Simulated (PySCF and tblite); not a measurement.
Results of a calculation; reference values are marked as such.
**Conformer ensemble of C₆H₁₁Br, numbered as in [Br:1][CH:2]1[CH2:3][CH2:4][CH2:5][CH2:6][CH2:7]1**

Geometries PBE0-D3(BJ)/def2-SVP; weights from PBE0-D3(BJ)/def2-TZVP energies and GFN2-xTB thermal corrections, with symmetry numbers and mirror pairs. Conformers within 4 kcal/mol (GFN2-xTB free energy) were kept, 5 at most. GIAO shieldings: PBE0/pcSseg-1. Couplings: B3LYP/pcSseg-1 with pcJ-1 on H (gas phase; spin-dipole term only for pairs with B, N, F, Si or P). Couplings are for ¹H. Shifts are against TMS (¹H), TMS (¹³C) at the same level; of two unlike H on one atom, a is the less shielded. (PySCF 2.14, tblite 0.8.)

The 6-ring runs over atoms 2–3–4–5–6–7.

| conformer | shape | symmetry | E(GFN2) kcal/mol | E(DFT) kcal/mol | G(298.15 K) kcal/mol | weight % | dipole D |
| --- | --- | --- | --- | --- | --- | --- | --- |
| 1 | 6-ring chair (all substituents equatorial) | Cs | 0.00 | 0.00 | 0.00 | 68.3 | 2.58 |
| 2 | 6-ring chair (Br1 axial) | Cs | 0.33 | 0.26 | 0.46 | 31.7 | 2.28 |

Weights (%) against temperature:

```json
{"T (K)": "150", "1": "76.0", "2": "24.0", "S(mix) cal/mol/K": "1.10"}
{"T (K)": "200", "1": "72.0", "2": "28.0", "S(mix) cal/mol/K": "1.18"}
{"T (K)": "250", "1": "69.7", "2": "30.3", "S(mix) cal/mol/K": "1.22"}
{"T (K)": "298.15", "1": "68.3", "2": "31.7", "S(mix) cal/mol/K": "1.24"}
{"T (K)": "400", "1": "66.5", "2": "33.5", "S(mix) cal/mol/K": "1.27"}
```

Averaged shifts at 298.15 K. ¹H: 3.82 (H2, 1H), 1.90 (H3a/H7a, 2H), 1.78 (H4a/H6a, 2H), 1.61 (H3b/H7b, 2H), 1.34 (H5a, 1H), 1.26 (H5b, 1H), 1.24 (H4b/H6b, 2H) ppm. ¹³C: 61.8 (C2), 39.9 (C3/C7), 27.5 (C4/C6), 27.5 (C5) ppm.

Averaged couplings (Hz): ³J(H2,H3b) 10.3, ³J(H2,H3a) 4.8, ⁴J(H2,H4a) -0.6, ²J(H3b,H3a) -14.7, ³J(H3b,H4a) 4.5, ³J(H3b,H4b) 11.2, ⁴J(H3b,H5b) 0.5, ⁴J(H3b,H7b) 0.8, ³J(H3a,H4a) 7.1, ³J(H3a,H4b) 4.2, ⁴J(H3a,H5a) 0.9, ⁴J(H3a,H7a) 1.5, ²J(H4a,H4b) -15.2, ³J(H4a,H5a) 6.8, ³J(H4a,H5b) 4.3, ⁴J(H4a,H6a) 1.6, ³J(H4b,H5a) 4.3, ³J(H4b,H5b) 10.9, ²J(H5a,H5b) -14.9.

Coordinates of conformer 1 (Å):

```xyz
18

Br    3.086    1.002    0.422
C     1.238    0.361    0.568
C     0.273    1.423    0.070
C    -1.167    0.921    0.173
C    -1.355   -0.400   -0.564
C    -0.365   -1.450   -0.071
C     1.077   -0.954   -0.175
H     1.099    0.203    1.648
H     0.515    1.654   -0.982
H     0.408    2.354    0.641
H    -1.854    1.688   -0.220
H    -1.431    0.786    1.238
H    -2.389   -0.762   -0.447
H    -1.202   -0.237   -1.646
H    -0.590   -1.698    0.982
H    -0.475   -2.387   -0.639
H     1.344   -0.796   -1.234
H     1.780   -1.701    0.223
```

Spin–orbit effects of the heavy atoms on shieldings are missing. At a carbon that bears Br the missing effect is some 10 ppm, beside I tens of ppm. Shifts are unscaled: against experiment ¹³C can be off by 15 ppm or more and ¹H by 0.8 ppm.

Search and properties took 4.2 min on 1 thread of Arm Neoverse V1 (shared host) (rough), launched as `OMP_NUM_THREADS=1 python ens_run.py task.json out`.
